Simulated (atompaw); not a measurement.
**Logarithmic derivatives: rhenium (Re), PAW (atompaw)**

```
Element                 : rhenium (Re)
Generator               : atompaw 4.2.0.5
Type                    : PAW
Functional              : PBE
Relativity              : scalar-relativistic
Frozen core             : [Kr] 4d10 4f14 5s2
Valence charge          : 13
Reference configuration : 5p6 5d5 6s1 6p1
Partial waves           : 6s (bound): rc 2.95 bohr; 6s channel at 0.25 Ry: rc 2.95 bohr; 5p (bound): rc 1.45 bohr; 6p (bound): rc 1.85 bohr; 5d (bound): rc 1.75 bohr; 5d channel at 0.4 Ry: rc 1.75 bohr
Local potential         : bessel scheme, radius 2.55 bohr
Core correction         : smooth core density matched at 2.40 bohr
Augmentation charge     : sinc compensation charge, radius 2.10 bohr; PAW radius 2.95 bohr; waves and projectors: custom polynom vanderbiltortho
```

The phase is arctan(r·u′/u) with u = r·R(r), unwrapped; energies in Ry, scanned from -6 to 5 Ry. A pole is an energy at which the radial function vanishes at the test radius. The pseudo phase is shifted by a multiple of π to meet the all-electron one at the reference energy, and phase errors are pseudo minus all-electron; the curves can meet again beyond the range given. Levels narrower than the energy grid can be missing from the lists of poles.

For each channel, where are the poles, and over which energies does the pseudopotential scatter like the atom?

```csv
channel,radius (bohr),reference energy (Ry),"poles, all-electron","poles, pseudo",unbroken range about the reference energy with phases within 0.05 rad,phase error 1 Ry above the reference energy (rad)
s,2.96,-0.52,0.88,"0.88, 3.51",below 2.6,-0.000
p,2.96,-0.16,"-3.56, 2.22","-3.56, 2.25",below 4.4,+0.002
d,2.96,-0.51,"-0.22, 4.57","-0.22, 4.64",the whole range,+0.000
```

Phases in the p channel:

| E (Ry) | all-electron | pseudo |
| --- | --- | --- |
| -6.00 | 1.423 | 1.423 |
| -5.76 | 1.420 | 1.420 |
| -5.52 | 1.416 | 1.416 |
| -5.28 | 1.411 | 1.411 |
| -5.04 | 1.407 | 1.407 |
| -4.80 | 1.401 | 1.401 |
| -4.56 | 1.395 | 1.395 |
| -4.32 | 1.387 | 1.387 |
| -4.08 | 1.375 | 1.375 |
| -3.84 | 1.351 | 1.352 |
| -3.60 | -0.336 | -0.334 |
| -3.36 | -1.736 | -1.736 |
| -3.12 | -1.762 | -1.762 |
| -2.88 | -1.778 | -1.778 |
| -2.64 | -1.792 | -1.792 |
| -2.40 | -1.808 | -1.808 |
| -2.16 | -1.825 | -1.825 |
| -1.92 | -1.845 | -1.845 |
| -1.68 | -1.870 | -1.870 |
| -1.44 | -1.902 | -1.902 |
| -1.20 | -1.943 | -1.943 |
| -0.96 | -2.000 | -2.000 |
| -0.72 | -2.085 | -2.084 |
| -0.48 | -2.221 | -2.221 |
| -0.24 | -2.465 | -2.465 |
| 0.00 | -2.928 | -2.928 |
| 0.24 | -3.581 | -3.580 |
| 0.48 | -4.056 | -4.054 |
| 0.72 | -4.308 | -4.306 |
| 0.96 | -4.448 | -4.446 |
| 1.20 | -4.536 | -4.533 |
| 1.44 | -4.596 | -4.593 |
| 1.68 | -4.641 | -4.638 |
| 1.92 | -4.676 | -4.673 |
| 2.16 | -4.706 | -4.702 |
| 2.40 | -4.732 | -4.727 |
| 2.64 | -4.756 | -4.750 |
| 2.88 | -4.779 | -4.771 |
| 3.12 | -4.802 | -4.793 |
| 3.36 | -4.826 | -4.814 |
| 3.60 | -4.852 | -4.837 |
| 3.84 | -4.882 | -4.862 |
| 4.08 | -4.919 | -4.891 |
| 4.32 | -4.966 | -4.926 |
| 4.56 | -5.032 | -4.971 |
| 4.80 | -5.131 | -5.030 |

The atompaw run behind this took 17 s of wall time on one thread (processor not recorded).
